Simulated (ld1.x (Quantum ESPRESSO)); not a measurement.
# PBEsol TM dataset for protactinium (Pa), scalar-relativistic all-electron reference.

Pa, norm-conserving Troullier–Martins (Kleinman–Bylander form), made with ld1.x (Quantum ESPRESSO) 7.5 (PBEsol, scalar-relativistic). Core [Xe] 4f14 5d10, reference 5f2 6s2 6p6 6d1 7s1 7p0 (charge +1). Waves: 6s (bound): rc 2.75 bohr; 6d (bound): rc 3.35 bohr; 5f (bound): rc 1.80 bohr; 6p (bound): rc 2.55 bohr. Local part: the p channel. Core correction: a·sin(br)/r model core inside 1.35 bohr.

Occupied shells without a wave of their own: 7s. They enter only through the test configuration that unscreens the potential, and ld1.x also counts them in the model core charge.

All-electron outer shells of the reference configuration (PBEsol, scalar-relativistic, ld1.x):

```csv
shell,level (eV),outermost node (bohr),outermost maximum (bohr)
5p,-202.79,0.41,0.71
5d,-99.02,0.43,0.82
6s,-51.71,0.80,1.39
6p,-28.39,0.91,1.65
7s,-9.16,1.79,3.41
5f,-8.30,0.45,1.11
6d,-7.84,1.10,2.40
7p,-5.26,2.23,4.49
```

What the tests gave:

```json
{"Cutoffs needed": "80 Ry and 90 Ry (the cutoffs (Ry, on a coarse ladder) from which the occupation-weighted sum of valence levels, in a spherical-Bessel basis at the reference potential, stays within 10 and 1 mRy of its value at 400 Ry)", "Ghost test": "no extra level below or beside the all-electron valence levels (s, d, f, p tested) (spherical-Bessel basis up to 400 Ry, 20 bohr box)", "Configuration tests": "2 of 7 tests not solved or not reliable; not counted: 5f2 6s2 6p6 6d1 7s2 7p0 (solver errors, printed error -1047 eV); 5f3 6s2 6p6 6d0 7s2 7p0 (solver errors, printed error +1.6 eV)"}
```

The potential misses its own reference levels by up to 1.8 eV, so it is not fit for use. ld1.x takes every shell without a wave as core, so the model core holds the 7s electrons as well and exchange and correlation see them twice. This cancels in the reference configuration, but the file is broken for other ones, and its errors say nothing about a proper core correction.

Generation and tests took about 3.9 s on one core of a shared server CPU.
